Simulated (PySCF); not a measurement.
C2H5AlClN, neutral, multiplicity 1.

```xyz
10

Al     1.0597    -1.0092    -0.0944
H      1.5668    -1.4586     1.3410
H      2.0883    -0.6672    -1.2540
Cl    -0.8026    -1.8861    -0.7361
C     -0.6250     3.2083     0.8517
C     -0.0617     1.9012     0.5670
N      0.3778     0.8608     0.3386
H     -1.7124     3.1843     0.6843
H     -0.1734     3.9616     0.1888
H     -0.4260     3.4804     1.8992
```
Charge 0, spin multiplicity 1.

Geometry: B3LYP-D3(BJ)/def2-SVP. The structure was generated by enumeration; whether it is a known compound was not checked.

Computed with PBE0/pcSseg-1 run with PySCF. Non-relativistic, no solvent.

Computed absolute GIAO shielding of each atom: isotropic value and principal components (ppm):
```tsv
atom	σ(iso)	σ11	σ22	σ33	span
Al1	437.3	384.3	444.5	483.2	98.9
H2	27.2	24.2	25.3	32.2	7.9
H3	27.2	24.2	25.3	32.2	7.9
Cl4	1000.4	908.3	1036.8	1056.2	147.9
C5	182.2	173.4	173.5	199.6	26.2
C6	58.1	-47.2	-44.4	265.9	313.1
N7	23.8	-129.4	-125.3	326.2	455.6
H8	28.8	24.0	27.0	35.5	11.5
H9	29.0	24.2	26.7	36.0	11.7
H10	29.0	24.2	26.7	36.0	11.7
```
